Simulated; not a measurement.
The praseodymium ion Pr+, configuration [Kr] 4d10 4f3 5s2 5p5 6s1 5f1 (not the ground configuration). All-electron calculation, scalar-relativistic Kohn-Sham, AM05, spin-unpolarised, spherical densities, finite nucleus; Fermi nuclear charge, rms radius 4.8919 fm. Program: a radial shooting solver on a logarithmic mesh with Libxc functionals.

X-ray form factor f0, the Fourier transform of the density (f0(0) = 58):

| sin(theta)/lambda (1/angstrom) | f0 (electrons) |
|---|---|
| 0.05 | 56.318 |
| 0.1 | 53.666 |
| 0.15 | 50.664 |
| 0.2 | 47.459 |
| 0.25 | 44.296 |
| 0.3 | 41.308 |
| 0.4 | 36.103 |
| 0.5 | 31.871 |
| 0.6 | 28.342 |
| 0.8 | 22.857 |
| 1 | 19.171 |
| 1.25 | 16.217 |
| 1.5 | 13.997 |
| 2 | 10.125 |

Timing: the calculation behind this needed 0.15 s (wall time) on one thread (processor not recorded).
